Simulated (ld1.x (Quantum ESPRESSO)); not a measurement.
# PBE PAW dataset for Tl, scalar-relativistic all-electron reference.

The input file (ld1.x (Quantum ESPRESSO) 7.5):

```
&input
   title='Tl', zed=81., rel=1, dft='PBE', iswitch=3,
   config='[Xe] 4f14 5d10 6s2 6p1',
   nld=2, rlderiv=3.65, eminld=-3.0, emaxld=5.0, deld=0.02
 /
 &inputp
   pseudotype=3, lpaw=.true., tm=.true., lloc=-2, rcloc=1.85,
   nlcc=.true., new_core_ps=.true., rcore=1.85,
   which_augfun='PSQ', rmatch_augfun_nc=.true.,
   file_pseudopw='Tl.UPF', file_wfcaegen='ae.wfc', file_wfcncgen='nc.wfc', file_beta='beta', file_chi='chi', file_wfcusgen='us.wfc'
 /
4
6S  1  0   2.00   0.00  2.10  2.30  0.0
6S  1  0   0.00  -0.35  2.10  2.30  0.0
6P  2  1   1.00   0.00  3.10  3.35  0.0
6P  2  1   0.00   0.40  3.10  3.35  0.0
 &test
   configts(1)='6s2 6p1'
 /
```

Command:

```bash
ld1.x < Tl.in > Tl.out
```

The program printed (shortened: banner, matrices, multipoles, cross overlaps and the repeated all-electron block are left out):

```
Program LD1 v.7.5
     --------------------------- All-electron run ----------------------------

     Tl
     scalar relativistic calculation

     atomic number is 81.00
     dft =PBE   lsd =0 sic =0 latt =0  beta=0.20 tr2=1.0E-14
     Exchange-correlation= PBE
                           (   1   4   3   4   0   0   0)
     mesh =1281 r(mesh) = 100.03807 a.u. xmin = -7.00 dx = 0.01250
     1 Ry =  13.60569312 eV, c = 137.03599908

     n l     nl                  e(Ry)          e(Ha)          e(eV)
     1 0     1S 1( 2.00)     -6294.3326     -3147.1663    -85638.7575
     2 0     2S 1( 2.00)     -1120.6766      -560.3383    -15247.5817
     2 1     2P 1( 6.00)      -963.6756      -481.8378    -13111.4741
     3 0     3S 1( 2.00)      -267.4966      -133.7483     -3639.4772
     3 1     3P 1( 6.00)      -222.3208      -111.1604     -3024.8283
     4 0     4S 1( 2.00)       -59.7044       -29.8522      -812.3193
     4 1     4P 1( 6.00)       -44.9000       -22.4500      -610.8951
     3 2     3D 1(10.00)      -175.5770       -87.7885     -2388.8473
     5 0     5S 1( 2.00)        -9.6283        -4.8142      -131.0001
     5 1     5P 1( 6.00)        -5.5930        -2.7965       -76.0966
     4 2     4D 1(10.00)       -27.5636       -13.7818      -375.0225
     4 3     4F 1(14.00)        -8.3807        -4.1904      -114.0254
     5 2     5D 1(10.00)        -1.1382        -0.5691       -15.4857
     6 0     6S 1( 2.00)        -0.7016        -0.3508        -9.5458
     6 1     6P 1( 1.00)        -0.1742        -0.0871        -2.3703

     final scf error:  7.8E-15 reached in  26 iterations

     Etot =  -40491.900530 Ry,  -20245.950265 Ha, -550920.372580 eV

     Ekin =   45624.297902 Ry,   22812.148951 Ha,  620750.196201 eV
     Encl = -101000.877865 Ry,  -50500.438932 Ha,-1374186.949381 eV
     Eh   =   15641.308833 Ry,    7820.654417 Ha,  212810.848030 eV
     Exc  =    -756.629401 Ry,    -378.314700 Ha,  -10294.467431 eV

     normalization and overlap integrals

     s(1S/1S) =  1.000000  <r> =   0.0163  <r2> =    0.0004  r(max) =   0.0100
     s(2S/2S) =  1.000000  <r> =   0.0687  <r2> =    0.0056  r(max) =   0.0582
     s(2P/2P) =  1.000000  <r> =   0.0623  <r2> =    0.0048  r(max) =   0.0482
     s(3S/3S) =  1.000000  <r> =   0.1775  <r2> =    0.0361  r(max) =   0.1642
     s(3P/3P) =  1.000000  <r> =   0.1793  <r2> =    0.0373  r(max) =   0.1642
     s(4S/4S) =  1.000000  <r> =   0.3916  <r2> =    0.1730  r(max) =   0.3699
     s(4P/4P) =  1.000000  <r> =   0.4176  <r2> =    0.1981  r(max) =   0.3889
     s(3D/3D) =  1.000000  <r> =   0.1624  <r2> =    0.0309  r(max) =   0.1327
     s(5S/5S) =  1.000000  <r> =   0.8770  <r2> =    0.8622  r(max) =   0.8030
     s(5P/5P) =  1.000000  <r> =   1.0076  <r2> =    1.1466  r(max) =   0.9099
     s(4D/4D) =  1.000000  <r> =   0.4398  <r2> =    0.2233  r(max) =   0.3938
     s(4F/4F) =  1.000000  <r> =   0.4677  <r2> =    0.2629  r(max) =   0.3563
     s(5D/5D) =  1.000000  <r> =   1.3903  <r2> =    2.2762  r(max) =   1.1113
     s(6S/6S) =  1.000000  <r> =   2.4783  <r2> =    7.0215  r(max) =   2.0762
     s(6P/6P) =  1.000000  <r> =   3.8559  <r2> =   17.6756  r(max) =   2.9097

     ------------------------ End of All-electron run ------------------------

     --------------------- Generating PAW atomic setup --------------------

      Generating local potential from pseudized AE potential:
      Matching radius rcloc =   1.8500
      Enforcing V''(0)=0 (lloc=-2)

      Local pseudo, rcloc= 1.832 Estimated cut-off energy=     9.73 Ry

      Computing core charge for nlcc:

       r > 1.86 : true rho core
      Core charge pseudized with two Bessel functions
      Integrated core pseudo-charge :  16.63
      Wfc-us  6S rcutus= 2.295  Estimated cut-off energy=     8.77 Ry
      Wfc-us  6S rcutus= 2.295  Estimated cut-off energy=     9.37 Ry
      Wfc-us  6P rcutus= 3.339  Estimated cut-off energy=     6.86 Ry
      Wfc-us  6P rcutus= 3.339  Estimated cut-off energy=     8.55 Ry

     Required augmentation: PSQ   radius:    3.350000

     Q pseudized with Bessel functions
     Expected ecutrho=      45.5491 due to l1=  0   l2=  1

     Estimated PAW energy = -758.543414 Ryd

     ------------------- End of pseudopotential generation -------------------

     Computing logarithmic derivative in   3.66680
     Computing logarithmic derivative in   3.66680
     Computing the partial wave expansion
     R is outside the sphere for l=    0 j= 0.00
     R is outside the sphere for l=    0 j= 0.00
     R is outside the sphere for l=    1 j= 0.00
     R is outside the sphere for l=    1 j= 0.00

     ---------------------- Testing the pseudopotential ----------------------

     Tl
     scalar relativistic calculation

     atomic number is 81.00   valence charge is  3.00
     dft = SLA  PW   PBX  PBC   lsd =0 sic =0 latt =0  beta=0.20 tr2=1.0E-14
     mesh =1281 r(mesh) = 100.03807 xmin = -7.00 dx = 0.01250

     n l     nl             e AE (Ry)        e PS (Ry)    De AE-PS (Ry)
     1 0     6S   1( 2.00)       -0.70160       -0.70161        0.00000
     2 1     6P   1( 1.00)       -0.17421       -0.17421        0.00000

     eps = 1.5E-16  iter =  3

     Etot =  -40491.900530 Ry,  -20245.950265 Ha, -550920.372580 eV
     Etotps =  -758.543418 Ry,    -379.271709 Ha,  -10320.508964 eV

     Ekin =      15.780431 Ry,       7.890216 Ha,     214.703703 eV
     Encl =     -20.507440 Ry,     -10.253720 Ha,    -279.017934 eV
     Ehrt =       2.812990 Ry,       1.406495 Ha,      38.272683 eV
     Ecxc =    -756.629399 Ry,    -378.314700 Ha,  -10294.467416 eV
     (Ecc =     -24.512162 Ry,     -12.256081 Ha,    -333.504956 eV)

     ---------------------- End of pseudopotential test ----------------------
```

Generation and configuration tests took about 1.5 s on one core of a shared server CPU.

Transferability test of the new file with ld1.x, input:

```
&input
   title='Tl', zed=81., rel=1, dft='PBE', iswitch=2,
   config='[Xe] 4f14 5d10 6s2 6p1'
 /
 &test
   file_pseudo='Tl.UPF', nconf=8,
   configts(1)='6s2 6p1',
   configts(2)='6s2 6p0',
   configts(3)='6s1 6p0',
   configts(4)='6s2 6p0.5',
   configts(5)='6s1 6p2',
   configts(6)='6s1 6p1',
   configts(7)='6s2 6p1.3',
   configts(8)='6s0 6p3'
 /
```

```bash
ld1.x < Tl.test.in > Tl.test.out
```

Pseudopotential blocks of its output, shortened (energy terms left out):

```
     ---------------------- Testing the pseudopotential ----------------------

     n l     nl             e AE (Ry)        e PS (Ry)    De AE-PS (Ry)
     1 0     6S   1( 2.00)       -0.70160       -0.70161        0.00000
     2 1     6P   1( 1.00)       -0.17421       -0.17421        0.00000

     eps = 1.5E-16  iter =  3

     Etot =  -40491.900530 Ry,  -20245.950265 Ha, -550920.372581 eV
     Etotps =  -758.543418 Ry,    -379.271709 Ha,  -10320.508964 eV

     ---------------------- End of pseudopotential test ----------------------

          ---------------------- Testing the pseudopotential ----------------------

     n l     nl             e AE (Ry)        e PS (Ry)    De AE-PS (Ry)
     1 0     6S   1( 2.00)       -1.19866       -1.20907        0.01041  !
     2 1     6P   1( 0.00)       -0.60196       -0.60775        0.00579  !

     eps = 5.1E-15  iter =  5

     Etot =  -40491.520765 Ry,  -20245.760383 Ha, -550915.205618 eV
     Etotps =  -758.161352 Ry,    -379.080676 Ha,  -10315.310695 eV
     dEtot_ae =       0.379765 Ry
     dEtot_ps =       0.382066 Ry,   Delta E=      -0.002301 Ry

     ---------------------- End of pseudopotential test ----------------------

          ---------------------- Testing the pseudopotential ----------------------

     n l     nl             e AE (Ry)        e PS (Ry)    De AE-PS (Ry)
     1 0     6S   1( 1.00)       -1.86485       -1.91406        0.04921  !
     2 1     6P   1( 0.00)       -1.17805       -1.20952        0.03147  !

     eps = 8.4E-16  iter =  5

     Etot =  -40489.993497 Ry,  -20244.996748 Ha, -550894.426070 eV
     Etotps =  -756.605099 Ry,    -378.302550 Ha,  -10294.136799 eV
     dEtot_ae =       1.907033 Ry
     dEtot_ps =       1.938318 Ry,   Delta E=      -0.031285 Ry

     ---------------------- End of pseudopotential test ----------------------

          ---------------------- Testing the pseudopotential ----------------------

     n l     nl             e AE (Ry)        e PS (Ry)    De AE-PS (Ry)
     1 0     6S   1( 2.00)       -0.93669       -0.94029        0.00360
     2 1     6P   1( 0.50)       -0.37588       -0.37761        0.00173

     eps = 7.9E-15  iter =  6

     Etot =  -40491.764317 Ry,  -20245.882159 Ha, -550918.519309 eV
     Etotps =  -758.406791 Ry,    -379.203395 Ha,  -10318.650057 eV
     dEtot_ae =       0.136213 Ry
     dEtot_ps =       0.136627 Ry,   Delta E=      -0.000414 Ry

     ---------------------- End of pseudopotential test ----------------------

          ---------------------- Testing the pseudopotential ----------------------

     n l     nl             e AE (Ry)        e PS (Ry)    De AE-PS (Ry)
     1 0     6S   1( 1.00)       -0.79315       -0.80253        0.00938  !
     2 1     6P   1( 2.00)       -0.23323       -0.23587        0.00265

     eps = 3.7E-15  iter =  7

     Etot =  -40491.356445 Ry,  -20245.678222 Ha, -550912.969924 eV
     Etotps =  -757.995727 Ry,    -378.997863 Ha,  -10313.057248 eV
     dEtot_ae =       0.544085 Ry
     dEtot_ps =       0.547691 Ry,   Delta E=      -0.003606 Ry

     ---------------------- End of pseudopotential test ----------------------

          ---------------------- Testing the pseudopotential ----------------------

     n l     nl             e AE (Ry)        e PS (Ry)    De AE-PS (Ry)
     1 0     6S   1( 1.00)       -1.29043       -1.31322        0.02279  !
     2 1     6P   1( 1.00)       -0.66987       -0.68172        0.01185  !

     eps = 3.1E-18  iter =  7

     Etot =  -40490.912387 Ry,  -20245.456194 Ha, -550906.928209 eV
     Etotps =  -757.544941 Ry,    -378.772470 Ha,  -10306.923992 eV
     dEtot_ae =       0.988143 Ry
     dEtot_ps =       0.998477 Ry,   Delta E=      -0.010334 Ry

     ---------------------- End of pseudopotential test ----------------------

          ---------------------- Testing the pseudopotential ----------------------

     n l     nl             e AE (Ry)        e PS (Ry)    De AE-PS (Ry)
     1 0     6S   1( 2.00)       -0.57967       -0.57886       -0.00081
     2 1     6P   1( 1.30)       -0.07037       -0.07016       -0.00021

     eps = 9.1E-15  iter =  7

     Etot =  -40491.936806 Ry,  -20245.968403 Ha, -550920.866143 eV
     Etotps =  -758.579662 Ry,    -379.289831 Ha,  -10321.002096 eV
     dEtot_ae =      -0.036276 Ry
     dEtot_ps =      -0.036245 Ry,   Delta E=      -0.000032 Ry

     ---------------------- End of pseudopotential test ----------------------
```

The test run then stopped with an error in new_paw_hamiltonian: “negative rho”.
